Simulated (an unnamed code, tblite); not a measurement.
Removing and adding an electron: MnN tetraethynylporphyrin (C28H12MnN5). Charge 0, multiplicity 1. Geometry: r2SCAN-D4/def2-SVP. The unnamed code, gas phase; energy differences of separate SCF runs; the oxidised species was run as a doublet alone; the reduced species was run as a doublet alone.

```xyz
46

C     1.349   -4.609    3.738
C     1.075   -3.685    2.992
C     0.758   -2.604    2.121
C     1.737   -1.626    1.887
C     3.033   -1.651    2.508
C     3.701   -0.553    2.052
C     2.804    0.128    1.160
N     1.599   -0.528    1.070
C     3.142    1.318    0.495
C     4.446    1.855    0.691
C     5.563    2.313    0.858
C     2.253    2.009   -0.344
C     2.586    3.250   -0.986
C     1.488    3.620   -1.706
C     0.499    2.599   -1.493
N     0.970    1.620   -0.649
C    -0.778    2.636   -2.075
C    -1.096    3.720   -2.942
C    -1.368    4.648   -3.683
C    -1.761    1.661   -1.836
C    -3.081    1.725   -2.399
C    -3.748    0.626   -1.945
C    -2.826   -0.094   -1.110
N    -1.613    0.551   -1.038
C    -3.161   -1.289   -0.453
C    -4.466   -1.826   -0.645
C    -5.582   -2.286   -0.809
C    -2.276   -1.973    0.396
C    -2.636   -3.173    1.100
C    -1.538   -3.542    1.821
C    -0.523   -2.562    1.547
N    -0.984   -1.597    0.682
H     1.592   -5.425    4.394
H     3.367   -2.416    3.205
H     4.707   -0.214    2.292
H     6.549    2.715    1.005
H     3.540    3.762   -0.882
H     1.340    4.502   -2.325
H    -1.608    5.466   -4.338
H    -3.435    2.520   -3.052
H    -4.773    0.317   -2.141
H    -6.566   -2.693   -0.955
H    -3.610   -3.653    1.043
H    -1.410   -4.392    2.488
Mn    0.124   -0.195   -0.290
N     0.620   -0.975   -1.445
```

The xTB rows come from tblite. Single mean-field runs in def2-SVP are fitted with def2-universal-jkfit. HOMO above LUMO, or a gap near zero within one spin, warns that the state may not be the lowest or that an electron is smeared out.

```tsv
level	−HOMO (eV)	vertical IE (eV)	−LUMO (eV)	vertical EA (eV)	HOMO–LUMO gap (eV)	IE − EA (eV)	remarks
GFN1-xTB	10.77	12.38	9.35	7.78	1.42	4.60	–
GFN2-xTB	9.21	11.42	8.47	6.86	0.74	4.56	–
PBE-D4/def2-SVP	4.49	6.63	3.42	–	1.06	–	gap within one spin near zero (+1 doublet), restricted SCF unstable in HF (singlet)
BLYP-D4/def2-SVP	4.40	6.46	3.17	–	1.23	–	gap within one spin near zero (+1 doublet), restricted SCF unstable in HF (singlet)
r2SCAN-D4/def2-SVP	5.10	6.76	3.47	1.99	1.63	4.76	gap within one spin near zero (+1 doublet), restricted SCF unstable in HF (singlet)
PBE0-D4/def2-SVP	5.81	6.86	2.98	1.98	2.83	4.88	restricted SCF unstable in HF (singlet)
CAM-B3LYP-D4/def2-SVP	6.53	6.82	2.18	1.95	4.35	4.87	restricted SCF unstable in HF (singlet), spin-contaminated (⟨S²⟩ 0.84) (-1 doublet), spin-contaminated (⟨S²⟩ 0.88) (+1 doublet)
```

Run but left out: HF/def2-SVP (singlet: restricted singlet, unstable towards broken spin symmetry); PBE-D4/def2-SVP, BLYP-D4/def2-SVP (charge -1 doublet: an occupied level 0.01 eV above an empty one).   Raw xTB energy differences between charge states are shifted by several eV; the methods need an empirical correction for them. Sets without diffuse functions give affinities that are too small.

Wall-clock times with 46 atoms in the input: PBE-D4/def2-SVP single point in the unnamed code (2 runs), 6 to 11 s each on one NVIDIA H100 GPU, with 2 threads; BLYP-D4/def2-SVP single point in the unnamed code (2 runs), 6.5 to 15 s each on one NVIDIA H100 GPU, with 2 threads; r2SCAN-D4/def2-SVP single point in the unnamed code (3 runs), 11 to 13 s each on one NVIDIA H100 GPU, with 2 threads; PBE0-D4/def2-SVP single point in the unnamed code (3 runs), 7 to 20 s each on one NVIDIA H100 GPU, with 2 threads; CAM-B3LYP-D4/def2-SVP single point in the unnamed code (3 runs), 10 to 17 s each on one NVIDIA H100 GPU, with 2 threads. They ran on 2 threads of AMD EPYC 7R13, plus one NVIDIA H100 GPU. The hosts and some GPUs were shared, so the times are rough. The unnamed code was a development build.
